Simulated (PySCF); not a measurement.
A species of formula C2H6O2Si has this rotational fingerprint, computed with PySCF 2.14.0, PBE0-D3(BJ)/def2-SVP geometry optimisation, gas phase:

```
Rotational constants : A = 6774, B = 3302, C = 2315 MHz
Dipole components    : |μa| = 1.07 D, |μb| = 1.66 D, |μc| = 0.00 D
Inertial defect      : -9.38 u·Å²
κ                    : -0.56
```

Question: Which candidate fits, each taken in the one conformer that was computed?
A. `[CH3:1][O:2][SiH2:3][CH:4]=[O:5]` with C1–O2–Si3–C4 178°, O2–Si3–C4–O5 -178°
B. `[O:1]=[CH:2][O:3][CH2:4][SiH3:5]` with O1–C2–O3–C4 0°, C2–O3–C4–Si5 -1°
C. `[CH3:1][SiH2:2][O:3][CH:4]=[O:5]` with C1–Si2–O3–C4 180°, Si2–O3–C4–O5 0°
D. `[O:1]=[C:2]([OH:3])[CH2:4][SiH3:5]` with O1–C2–O3–H 0°, O1–C2–C4–Si5 -91°
E. `[OH:1][Si@H:2]1[CH2:3][CH2:4][O:5]1` with H–O1–Si2–C3 -50°

Answer: B. It is O=COC[SiH3], an asymmetric top, point group Cs. The candidates at the same level (rigid rotor, commonest isotopes):

```json
{"SMILES": "C[SiH2]OC=O", "A (MHz)": "12723", "B (MHz)": "2206", "C (MHz)": "1947", "μa (D)": "2.11", "μb (D)": "1.23", "μc (D)": "0.00", "Δ (u·Å²)": "-9.28", "point group": "–", "rotor": "near-prolate asymmetric top"}
{"SMILES": "O=C(O)C[SiH3]", "A (MHz)": "7642", "B (MHz)": "2304", "C (MHz)": "2068", "μa (D)": "0.53", "μb (D)": "1.38", "μc (D)": "0.54", "Δ (u·Å²)": "-41.14", "point group": "C1", "rotor": "near-prolate asymmetric top"}
{"SMILES": "O=COC[SiH3]", "A (MHz)": "6774", "B (MHz)": "3302", "C (MHz)": "2315", "μa (D)": "1.07", "μb (D)": "1.66", "μc (D)": "0.00", "Δ (u·Å²)": "-9.38", "point group": "Cs", "rotor": "asymmetric top"}
{"SMILES": "O[Si@H]1CCO1", "A (MHz)": "8109", "B (MHz)": "3370", "C (MHz)": "2879", "μa (D)": "0.87", "μb (D)": "1.62", "μc (D)": "1.27", "Δ (u·Å²)": "-36.79", "point group": "C1", "rotor": "asymmetric top"}
{"SMILES": "CO[SiH2]C=O", "A (MHz)": "17219", "B (MHz)": "1754", "C (MHz)": "1640", "μa (D)": "2.96", "μb (D)": "0.02", "μc (D)": "0.02", "Δ (u·Å²)": "-9.26", "point group": "near Cs", "rotor": "near-prolate asymmetric top"}
```

`O=C(O)C[SiH3]` has B 30 % too low; `CO[SiH2]C=O` has A 154 % too high; `C[SiH2]OC=O` has A 88 % too high; `O[Si@H]1CCO1` has C 24 % too high. In the right answer the mirror of this Cs structure is the ab plane, so μc vanishes by symmetry. No structure here is proved a minimum.

Time and hardware: 5 timed runs behind this (PBE0-D3(BJ)/def2-SVP geometry optimisation; inputs of 11 atoms) took 26 to 38 s of wall time each (median 30 s), on one thread of various Arm Neoverse and Intel Xeon processors (where recorded). Some hosts were shared with other jobs, which can slow a run.
